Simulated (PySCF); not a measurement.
Identify the unknown among the candidates.

- 1H NMR: chemical shifts (computed TMS as zero) by class: 3.04 (3 H), 2.08 (3 H) ppm [GIAO PBE0/pcSseg-1]
- NMR, other nuclei: isotropic shieldings of nuclei other than C and H, by class: -60 (1 N), 119 (1 O), 134 (1 O), 348 (1 F), 186 (1 S) ppm [GIAO PBE0/pcSseg-1]
- 13C NMR: chemical shifts (computed TMS as zero) by class: 119.9 (1 C), 101.6 (1 C), 40.2 (1 C), 17.8 (1 C) ppm [GIAO PBE0/pcSseg-1]
- Dipole: 1.94 D [PBE0/pcSseg-1]
- Rotational structure: rotational constants A, B, C: 1.899, 1.341, 1.187 GHz [GFN2-xTB]

Gas-phase values; electronic properties from PySCF, density fitting. Levels stand in brackets. Isolated species at its GFN2-xTB geometry (one conformer only). NMR classes are plain means over equivalent atoms (diastereotopic ones count apart unless rotation or inversion swaps them), as if these changed places fast.

Problem. Which candidate is it?
A. `O=C1CC(=S)C[C@H]1C(F)F`
B. `FC(F)(F)Sc1ccc[nH]1`
C. `CS(=O)(=O)C[C@H](F)C#N`
D. `C[C@](F)(C#N)S(C)(=O)=O`

Solution. D. It is `C[C@](F)(C#N)S(C)(=O)=O`. Numbering: `[CH3:1][C@:2]([F:3])([C:4]#[N:5])[S:6]([CH3:7])(=[O:8])=[O:9]`. 4 carbons fall into 4 classes; from least to most shielded: nitrile carbon [C4] (119.9 ppm), sp3 C–F carbon [C2] (101.6 ppm), S-methyl carbon [C7] (40.2 ppm), methyl carbon [C1] (17.8 ppm). Hydrogen classes from least to most shielded: 3 H on an S-methyl carbon, C7 (3.04 ppm), 3 H on a methyl carbon, C1 (2.08 ppm). The other shieldings belong to: -60 ppm, nitrile nitrogen [N5]; 119 ppm, sulfonyl oxygen [O8]; 134 ppm, sulfonyl oxygen [O9]; 348 ppm, alkyl fluorine [F3]; 186 ppm, sulfonyl sulfur [S6]. The optimised geometry has point group C1 and is an asymmetric top.

The others, at the same levels:
- `CS(=O)(=O)C[C@H](F)C#N` fails: its computed 13C shifts are 119.1 (1 C), 79.1 (1 C), 65.5 (1 C), 49.6 (1 C) ppm, 1H shifts are 6.01 (1 H), 3.38 (1 H), 2.87 (1 H), 2.82 (3 H) ppm and rotational constant A is 2.913 GHz (against 1.899 GHz).
- `FC(F)(F)Sc1ccc[nH]1` fails: it has 4 hydrogens where the 1H data count 6; its computed 13C shifts are 140.7 (1 C), 126.7 (1 C), 126.3 (1 C), 116.6 (1 C), 113.6 (1 C) ppm, 1H shifts are 8.03 (1 H), 7.03 (1 H), 7.00 (1 H), 6.59 (1 H) ppm and rotational constant A is 2.524 GHz (against 1.899 GHz).
- `O=C1CC(=S)C[C@H]1C(F)F` fails: it has 6 carbons where the 13C data count 4; its computed 13C shifts are 273.7 (1 C), 216.6 (1 C), 122.1 (1 C), 66.1 (1 C), 60.9 (1 C), 50.2 (1 C) ppm, 1H shifts are 6.58 (1 H), 4.01 (1 H), 3.96 (1 H), 3.80 (1 H), 3.71 (1 H), 3.28 (1 H) ppm and smallest rotational constant is 0.601 GHz (against 1.187 GHz).

Each candidate is one conformer, not necessarily the lowest. Dipoles, sizes and rotational constants follow the conformer. The torsions of the flexible species, by atom-mapped SMILES:
- `[CH3:1][C@:2]([F:3])([C:4]#[N:5])[S:6]([CH3:7])(=[O:8])=[O:9]`: C1–C2–S6–C7 -173°
- `[CH3:1][S:2](=[O:3])(=[O:4])[CH2:5][C@H:6]([F:7])[C:8]#[N:9]`: C1–S2–C5–C6 79°, S2–C5–C6–F7 -74°
- `[F:1][C:2]([F:3])([F:4])[S:5][c:6]1[cH:7][cH:8][cH:9][nH:10]1`: F1–C2–S5–C6 57°, C2–S5–C6–C7 96°

The conformers of `O=C1CC(=S)C[C@H]1C(F)F` aren't listed.

Cost: 5 timed runs behind this (inputs of 14 to 16 atoms) took 42 s to 2.1 min of wall time each (median 57 s), on one thread of Intel Xeon (where recorded). Some hosts were shared with other jobs.
